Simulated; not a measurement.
`O=CNC(F)[SiH3]` + `BCl` → `O=CBCl` + `NC(F)[SiH3]`  (formal exchange of groups at a C–N bond)

Gas-phase electronic energies from the program, PBE0-D4/def2-TZVP geometries. CCSD(T)/CBS adds triple-zeta CCSD(T) − MP2 to the extrapolated MP2 energy (def2 sets, frozen cores). This one scheme is used for every species. One conformer a species, not always the lowest.

```csv
species,CCSD(T)/CBS(def2) energy (Eh)
`O=CNC(F)[SiH3]`,-598.44341
`BCl`,-485.78909
`O=CBCl`,-598.99716
`NC(F)[SiH3]`,-485.21820
```

**Question.** Work out ΔE.

**Answer.** ΔE = (-598.99716) + (-485.21820) − (-598.44341) − (-485.78909) = 0.01714 Eh = +0.47 eV.

Largest T1 diagnostic among the species: 0.016.

From PBE to PBE0 (25 % exact exchange), in def2-TZVPP and without D4, ΔE moves by +0.03 eV.

Wall-clock times of runs on species here: CCSD(T)/def2-TZVPP single point (4 runs), 1.1 s to 5.6 min each. They ran on 2 to 4 threads of various Arm Neoverse and Intel Xeon processors (where recorded). Some shared hosts; development build.
